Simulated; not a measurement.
The numbers below are computed, except where a source is named.
Question: Am+, configuration [Rn] 5f7 7s0.75 7p0.25 (fractional occupations, a model configuration). Level of theory: Dirac Kohn-Sham, LDA (Slater exchange, Perdew-Wang correlation), spin-unpolarised, spherical densities, finite nucleus; open shells are shared between the two j in proportion to 2j + 1; Fermi nuclear charge, rms radius 5.9048 fm (a radial shooting solver on a logarithmic mesh with Libxc functionals).

Spin-orbit splittings of the eigenvalues, e(l+1/2) - e(l-1/2), with zeta = 2 splitting/(2l+1) and mean radii in bohr:

shell  occ.  splitting (eV)  zeta (eV)  <r> j=l-1/2  <r> j=l+1/2
2p        6            4489       2993      0.04334      0.05399
3p        6               ?          ?       0.1315       0.1506
3d       10           208.0      83.19       0.1295       0.1351
4p        6           276.6      184.4       0.3016       0.3390
4d       10           50.35      20.14       0.3343       0.3453
4f       14           13.49      3.854       0.3314       0.3367
5p        6           68.46      45.64       0.6489       0.7292
5d       10           10.18      4.074       0.8091       0.8374
5f        7           1.166     0.3330        1.322        1.376
6p        6           10.69      7.127        1.555        1.818
7p     0.25           1.013     0.6756        4.535        5.178

Estimate the 3p splitting.

Answer: 1043 eV (zeta = 695.3 eV).

The run behind this needed 0.3 s (wall time) on one thread of Arm Neoverse N1. The host was shared, so the time is rough.
